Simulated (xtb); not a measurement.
Intended: Br$_{2}$Ge, triplet, geometry from GFN2-xTB (the spin is typed, not shown lowest), GFN2-xTB with ALPB(water) (xtb 6.7.1).

Input for xtb:
```
$ xtb mol.xyz --gfn 2 --uhf 2 --alpb water --json

# file mol.xyz
3

Ge     0.01662620     0.00626078     1.00353305
Br     1.08727208    -1.65040649    -0.46661885
Br    -1.10247318     1.64468236    -0.45089707

# file .CHRG
1
```

Output, abridged:

```
   ID    Z sym.   atoms
    1   32 Ge     1
    2   35 Br     2, 3

           -------------------------------------------------
          |                Calculation Setup                |
           -------------------------------------------------

           -------------------------------------------------
          |                 G F N 2 - x T B                 |
           -------------------------------------------------

      * Solvation model:               ALPB
        Solvent                        water
        Parameter file                 internal GFN2-xTB/ALPB
        Dielectric constant                8.0200E+01
        Reference state                gsolv [1 M gas/solution]
        Free energy shift                  1.0808E-03 Eh       6.7819E-01 kcal/mol
        Temperature                        2.9815E+02 K
        Density                            1.0000E+00 kg/L
        Solvent mass                       1.8000E+01 g/mol
        Interaction kernel             P16
        Born radius scaling (c1)           1.4744E+00
        Born radii integrator          GBOBC
        Born offset                        0.0000E+00 a0       0.0000E+00 AA
        H-bond correction              true
        Ion screening                  false
        Surface tension                    1.0000E-05 Eh       1.5569E+01 dyn/cm
        Grid points                               230 per atom

          ...................................................
          :                      SETUP                      :
          :.................................................:
          :  # basis functions                  30          :
          :  # atomic orbitals                  27          :
          :  # shells                            9          :
          :  # electrons                        17          :
          :  max. iterations                   250          :
          :  Hamiltonian                  GFN2-xTB          :
          :  restarted?                      false          :
          :  GBSA solvation                   true          :
          :  PC potential                    false          :
          :  electronic temp.          300.0000000     K    :
          :  accuracy                    1.0000000          :
          :  -> integral cutoff          0.2500000E+02      :
          :  -> integral neglect         0.1000000E-07      :
          :  -> SCF convergence          0.1000000E-05 Eh   :
[...]
         :: total energy              -9.754343007243 Eh    ::
[...]
        17                         -0.0688435              -1.8733
        18                         -0.0628141              -1.7093
        19                         -0.0616497              -1.6776
        20                         -0.0599007              -1.6300
       ...                                ...                  ...
        27                          0.9880470              26.8861
      -------------------------------------------------------------
                  HL-Gap            0.1272343 Eh            3.4622 eV
             Fermi-level           -0.4995597 Eh          -13.5937 eV

     #   Z          covCN         q      C6AA      α(0)
     1  32 Ge       1.638     0.572   241.551    32.516
     2  35 Br       0.820     0.214   178.935    21.567
     3  35 Br       0.820     0.214   178.935    21.567

 Mol. C6AA /au·bohr⁶  :       1765.698736
 Mol. C8AA /au·bohr⁸  :     129194.384333
 Mol. α(0) /au        :         75.649391

Wiberg/Mayer (AO) data.
largest (>0.10) Wiberg bond orders for each atom

 ---------------------------------------------------------------------------
     #   Z sym  total        # sym  WBO       # sym  WBO       # sym  WBO
 ---------------------------------------------------------------------------
     1  32 Ge   2.394 --     2 Br   1.197     3 Br   1.197
     2  35 Br   1.326 --     1 Ge   1.197     3 Br   0.129
     3  35 Br   1.326 --     1 Ge   1.197     2 Br   0.129
 ---------------------------------------------------------------------------

Topologies differ in total number of bonds
Writing topology from bond orders to xtbtopo.mol

molecular dipole:
                 x           y           z       tot (Debye)
 q only:        0.012       0.004       0.713
   full:        0.035       0.013       2.126       5.405
molecular quadrupole (traceless):
                xx          xy          yy          xz          yz          zz
 q only:       -1.431      -4.137       2.045       0.039       0.052      -0.614
  q+dip:       -1.988      -0.236      -1.790       0.097       0.039       3.778
   full:       -1.083       2.048      -2.804       0.070       0.008       3.887

           -------------------------------------------------
          | TOTAL ENERGY               -9.754343007243 Eh   |
          | GRADIENT NORM               0.017115168311 Eh/α |
          | HOMO-LUMO GAP               3.462222788275 eV   |
           -------------------------------------------------

normal termination of xtb
```

Question: Find the mistake and give the fix.

Answer: A .CHRG file left from another job sets the charge, as no --chrg was typed. The run ends without an error, but with the wrong result: -9.75434 Eh against -10.10485 Eh for the correct input (219.9 kcal/mol). Signs: gap 3.46 eV in place of 1.98 eV; gradient norm 0.017 Eh/bohr in place of 0.002 Eh/bohr. Mend: delete the file or type --chrg.
```diff
-$ xtb mol.xyz --gfn 2 --uhf 2 --alpb water --json
+$ xtb mol.xyz --gfn 2 --chrg 0 --uhf 2 --alpb water --json
-# file .CHRG
-1
-
```
